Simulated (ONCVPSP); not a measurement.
**Pseudopotential generation for astatine: ONCV, PBE, scalar-relativistic.**

| Quantity | Value |
| --- | --- |
| Element | astatine (At) |
| Generator | ONCVPSP 4.0.1 |
| Type | optimised norm-conserving Vanderbilt (ONCV) |
| Functional | PBE |
| Relativity | scalar-relativistic |
| Frozen core | [Xe] 4f14 5d10 |
| Valence charge | 7 |
| Reference configuration | 6s2 6p3 (charge +2) |
| Partial waves | 6s: rc 1.50 bohr, ncon 4, nbas 9, qcut 5.1 1/bohr, 2 projectors, debl 0.5 Ha; 6p: rc 1.50 bohr, ncon 3, nbas 7, qcut 4.7 1/bohr, local |
| Local potential | the p channel |
| Core correction | Teter function, fcfact 4.5, rcfact 1.15 |

All-electron outer shells of the reference configuration (PBE, scalar-relativistic, ld1.x):

```
shell  level (eV)  outermost node (bohr)  outermost maximum (bohr)
   5p     -135.97                   0.46                      0.82
   5d      -58.65                   0.49                      0.97
   6s      -37.24                   0.93                      1.68
   6p      -23.07                   1.07                      2.08
```

Question: Is a potential produced?

Answer: No. ONCVPSP 4.0.1 stopped with "ERROR pspot: first pseudo wave function has node, program will stop": the optimised pseudo-wave of the first projector has a node, so the radial equation cannot be inverted for a potential. It happened in the s channel.

The ONCVPSP run behind this lasted 0.26 s of wall time on one thread (processor not recorded).
